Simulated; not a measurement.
The dubnium ion Db4+, 101 electrons, occupied as [Rn] 5f14 6d0.75 7s0.25 (fractional occupations, a model configuration).

Calculated with a radial shooting solver on a logarithmic mesh with Libxc functionals: non-relativistic Kohn-Sham, PW91, spin-polarised, spherical densities, point nucleus; open shells are filled with parallel spins first (spin-orbit coupling, left out, can overturn this in heavy ions); relativity is left out, which matters for an element this heavy.

Energy parts (eV):
total: -955938.39
kinetic: 955769.02
electron-nucleus: -2264082.18
Hartree: 367141.73
exchange-correlation: -14766.96

Orbitals (lengths in bohr, moments of r in powers of bohr; <r^-3> diverges for s and p1/2; r(max) is where P^2 peaks):
orbital  occ.  eigenvalue (eV)  <r^-3>    r(max)
1s up       1        -132234.0       -  0.009558
1s down     1        -132234.0       -  0.009558
2s up       1        -23588.26       -   0.05153
2s down     1        -23588.24       -   0.05153
2p up       3        -22925.52   42520   0.03981
2p down     3        -22925.50   42520   0.03981
3s up       1        -6234.544       -    0.1381
3s down     1        -6234.535       -    0.1381
3p up       3        -5900.370    9903    0.1290
3p down     3        -5900.362    9903    0.1290
3d up       5        -5275.411    1829   0.10000
3d down     5        -5275.395    1829   0.10000
4s up       1        -1711.785       -    0.2961
4s down     1        -1711.768       -    0.2961
4p up       3        -1550.162    2728    0.2918
4p down     3        -1550.144    2728    0.2918
4d up       5        -1246.747   471.2    0.2778
4d down     5        -1246.726   471.2    0.2778
4f up       7        -820.6044   130.3    0.2297
4f down     7        -820.5846   130.3    0.2297
5s up       1        -416.1916       -    0.5883
5s down     1        -416.1531       -    0.5883
5p up       3        -348.2109   724.6    0.5999
5p down     3        -348.1725   724.6    0.5999
5d up       5        -226.1446   108.8    0.6266
5d down     5        -226.1008   108.9    0.6266
6s up       1         -91.4774       -     1.238
6s down     1         -91.0158       -     1.236
5f up       7         -76.4901   19.72    0.6973
5f down     7         -76.3800   19.77    0.6971
6p up       3         -71.2951   119.1     1.335
6p down     3         -70.7396   120.2     1.332
6d up    0.75         -40.8529   11.52     1.645
6d down     0         -40.1570   11.60     1.639
7s up    0.25         -32.2669       -     2.750
7s down     0         -31.6628       -     2.770

The highest occupied level is 7s up at -32.267 eV. The configuration is held as typed, so some empty levels lie below it. Summed over all electrons, <r^2> = 48.01 bohr^2, which gives a Langevin (diamagnetic) susceptibility term of -38 x 10^-6 cm^3/mol. The spin density at the nucleus is 6.618 e/bohr^3 (1s 0.008, 2s -0.016, 3s -0.025, 4s 0.001, 5s 0.065, 6s -1.153, 7s 7.738).

The calculation behind this needed 0.4 s of wall time on one thread (processor not recorded).
